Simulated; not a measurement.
Effect of the nuclear size on the fermium ion Fm95+, [He] 2s2 2p1. Calculated with a radial shooting solver on a logarithmic mesh with Libxc functionals: Dirac Kohn-Sham, exchange-only LDA, spin-unpolarised, spherical densities, finite nucleus; open shells are shared between the two j in proportion to 2j + 1; Fermi nuclear charge, rms radius 5.89 fm. The rms radius is varied about that value; shifts are against it.

| rms radius (fm) | total energy shift (eV) | density at nucleus (e/bohr^3) | 1s1/2 shift (meV) | 2s1/2 shift (meV) | 2p1/2 shift (meV) | 2p3/2 shift (meV) | 3s1/2 (empty) shift (meV) | 3p1/2 (empty) shift (meV) |
|---|---|---|---|---|---|---|---|---|
| 5.0436 | -201 | 1.268e+07 | -81300 | -16000 | -1880 | 291 | -4700 | -672 |
| 5.6674 | -52.9 | 1.17e+07 | -21400 | -4220 | -495 | 76.6 | -1240 | -177 |
| 5.8852 | 0 | 1.139e+07 | 0.000 | 0.000 | 0.000 | 0.000 | 0.000 | 0.000 |
| 6.1324 | 60.7 | 1.107e+07 | 24600 | 4850 | 570 | -88.0 | 1420 | 204 |
| 6.7091 | 205 | 1.04e+07 | 83200 | 16400 | 1930 | -298 | 4810 | 692 |

Slopes of the eigenvalues against <r^2> in GHz/fm^2, as finite differences over the two radii next to the reference (eigenvalue slopes, not the field-shift constants of lines): 1s1/2 2030000, 2s1/2 400000, 2p1/2 47000, 2p3/2 -7260, 3s1/2 (empty) 117000, 3p1/2 (empty) 16800.

Run times: 5 timed runs behind this took 0.05 s of wall time each, on one thread of Arm Neoverse N1. The hosts were shared, so the times are rough.
